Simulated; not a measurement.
Results of a calculation; reference values are marked as such.
Am4+, configuration [Rn] 5f5. Code: a radial shooting solver on a logarithmic mesh with Libxc functionals. Model: Dirac Kohn-Sham, PBE, spin-unpolarised, spherical densities, finite nucleus; open shells fill j = l - 1/2 first; Fermi nuclear charge, rms radius 5.9048 fm.

Unscreened Slater integrals over Kohn-Sham orbitals (eV). Large and small components are both included. Empty in this configuration: 5f7/2.

F0(5f5/2,5f5/2): 20.958
F2(5f5/2,5f5/2): 10.491
F4(5f5/2,5f5/2): 6.8634
F0(5f5/2,6p3/2): 16.417
F2(5f5/2,6p3/2): 7.2098
G2(5f5/2,6p3/2): 4.4918
G4(5f5/2,6p3/2): 3.3816
F0(5f5/2,6p1/2): 17.988
G2(5f5/2,6p1/2): 6.1447
F0(5f5/2,6s1/2): 19.111
G3(5f5/2,6s1/2): 6.0211
F0(5f5/2,5f7/2): 20.731
F2(5f5/2,5f7/2): 10.371
F4(5f5/2,5f7/2): 6.7811
G2(5f5/2,5f7/2): 10.358
G4(5f5/2,5f7/2): 6.7740
G6(5f5/2,5f7/2): 4.9750
F0(6p3/2,6p3/2): 14.462
F2(6p3/2,6p3/2): 7.9692
F0(6p3/2,6p1/2): 15.317
G2(6p3/2,6p1/2): 7.8991
F0(6p3/2,6s1/2): 15.862
G1(6p3/2,6s1/2): 9.4241
F0(6p3/2,5f7/2): 16.322
F2(6p3/2,5f7/2): 7.2682
G2(6p3/2,5f7/2): 4.6586
G4(6p3/2,5f7/2): 3.4868
F0(6p1/2,6p1/2): 16.434
F0(6p1/2,6s1/2): 17.169
G1(6p1/2,6s1/2): 11.860
F0(6p1/2,5f7/2): 17.861
G4(6p1/2,5f7/2): 4.5828
F0(6s1/2,6s1/2): 18.048
F0(6s1/2,5f7/2): 18.955
G3(6s1/2,5f7/2): 6.1120
F0(5f7/2,5f7/2): 20.511
F2(5f7/2,5f7/2): 10.261
F4(5f7/2,5f7/2): 6.7071
F6(5f7/2,5f7/2): 4.9247

Run time: the run behind this took 0.27 s of wall time on one thread (processor not recorded).
